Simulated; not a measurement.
Family: H-ended zinc-blende InAs [110] rods of face-fused cages. Gas-phase values, no solvent. Each species was relaxed from one start; no search for lower structures was made at this level. In the def2 sets, heavy atoms carry core potentials.

Method: the program with PBE-D3(BJ)/def2-SVP.

| species | HOMO–LUMO gap (eV) | dipole moment (D) | vertical ionisation energy (Delta-SCF) (eV) |
|---|---|---|---|
| As7In7H20 rod of 2 cages | 3.22 | 9.81 | 7.37 |
| As11In11H28 rod of 4 cages | 2.17 | 20.00 | 6.71 |
| As15In15H36 rod of 6 cages | 1.52 | 31.58 | 6.28 |
| As19In19H44 rod of 8 cages | 1.03 | 44.67 | – |
